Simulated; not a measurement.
Program: an electronic-structure code. Geometries: PBE0-D4/def2-TZVP. ΔE: electronic, gas phase. CCSD(T)/CBS is the MP2 limit (def2-TZVPP, def2-QZVPP) plus CCSD(T) − MP2 in def2-TZVPP, frozen cores. Functionals use def2-TZVPP. B3LYP here is the variant with VWN-RPA as its local correlation; programs differ in this. Each species was taken in one conformer, which may not be the lowest.

Reaction (redistribution): `CCB(F)Cl` + `COB[SiH2][SiH3]` → `COBB(F)Cl` + `CC[SiH2][SiH3]`

`CCB(F)Cl`:

Cartesian coordinates in Å:
```
C 1.057 0.020 -0.685
C -0.332 -0.395 -0.217
B -0.885 0.379 1.015
F -0.194 1.333 1.610
Cl -2.473 0.026 1.691
H 1.083 1.075 -0.968
H 1.800 -0.120 0.103
H 1.375 -0.564 -1.550
H -1.068 -0.291 -1.025
H -0.363 -1.464 0.027
```

`COB[SiH2][SiH3]`:

Cartesian coordinates in Å:
```
C -2.638 -0.516 -1.028
O -1.371 0.108 -0.910
B -0.804 0.370 0.275
Si 1.042 1.192 0.305
Si 2.609 -0.519 0.644
H -2.520 -1.443 -1.591
H -3.305 0.149 -1.580
H -3.062 -0.732 -0.044
H -1.390 0.068 1.287
H 1.390 1.900 -0.960
H 1.185 2.153 1.437
H 2.336 -1.222 1.928
H 3.999 0.012 0.690
H 2.527 -1.520 -0.455
```

`COBB(F)Cl`:

Z-matrix (Å, degrees):
```
C
O 1 1.416
H 1 1.093 2 111.0
H 1 1.091 2 108.7 3 -120.8
H 1 1.091 2 108.7 3 120.8
B 2 1.341 1 122.5 3 -0.6
B 6 1.702 2 118.7 1 -178.3
H 6 1.208 2 119.3 1 0.3
F 7 1.319 6 124.0 2 -89.7
Cl 7 1.764 6 119.7 2 92.4
```

`CC[SiH2][SiH3]`:

```xyz
14

C    -0.151   -1.823   -0.416
C     0.950   -0.786   -0.609
Si    0.322    0.989   -0.642
Si   -0.768    1.563    1.350
H    -0.904   -1.759   -1.206
H    -0.670   -1.685    0.536
H     0.250   -2.840   -0.426
H     1.698   -0.868    0.186
H     1.485   -0.967   -1.548
H    -0.634    1.166   -1.774
H     1.455    1.935   -0.855
H     0.146    1.382    2.512
H    -1.967    0.708    1.573
H    -1.211    2.984    1.320
```

```json
{"level": "PBE-D4", "ΔE (kJ/mol)": "28.5", "difference from CCSD(T)/CBS": "3.5"}
{"level": "PBE0-D4", "ΔE (kJ/mol)": "28.9", "difference from CCSD(T)/CBS": "3.9"}
{"level": "B3LYP-D4", "ΔE (kJ/mol)": "24.1", "difference from CCSD(T)/CBS": "-0.9"}
{"level": "ωB97M-V", "ΔE (kJ/mol)": "26.1", "difference from CCSD(T)/CBS": "1.1"}
{"level": "B2PLYP", "ΔE (kJ/mol)": "25.5", "difference from CCSD(T)/CBS": "0.5"}
{"level": "PBE0", "ΔE (kJ/mol)": "30.3", "difference from CCSD(T)/CBS": "5.3"}
{"level": "B3LYP", "ΔE (kJ/mol)": "26.4", "difference from CCSD(T)/CBS": "1.4"}
{"level": "HF/def2-TZVPP", "ΔE (kJ/mol)": "24.1", "difference from CCSD(T)/CBS": "-0.9"}
{"level": "MP2/def2-TZVPP", "ΔE (kJ/mol)": "24.8", "difference from CCSD(T)/CBS": "-0.2"}
{"level": "SCS-MP2/def2-TZVPP", "ΔE (kJ/mol)": "23.1", "difference from CCSD(T)/CBS": "-1.9"}
{"level": "CCSD(T)/CBS", "ΔE (kJ/mol)": "25.0", "difference from CCSD(T)/CBS": "0"}
```

Largest T1 diagnostic among the species: 0.015.

CCSD(T)/CBS has its own doubt, a few kJ/mol and more with outer-core shells, so smaller differences from it don't rank the levels.

Wall-clock times of runs on species here (10 to 14 atoms): PBE-D4/def2-TZVPP single point (4 runs), 1.7 to 3 s each; B3LYP-D4/def2-TZVPP single point (4 runs), 2.9 to 6.5 s each; B97M-V/def2-TZVPP single point (3 runs), 6 to 11 s each; MP2/def2-QZVPP single point (4 runs), 13 to 33 s each; PBE0-D4/def2-TZVP relaxation (4 runs), 21 to 33 s each; CCSD(T)/def2-TZVPP single point (4 runs), 81 s to 16 min each. They ran on 4 threads of Arm Neoverse V1 or Arm Neoverse V2. The hosts were shared, and the program was a development build.
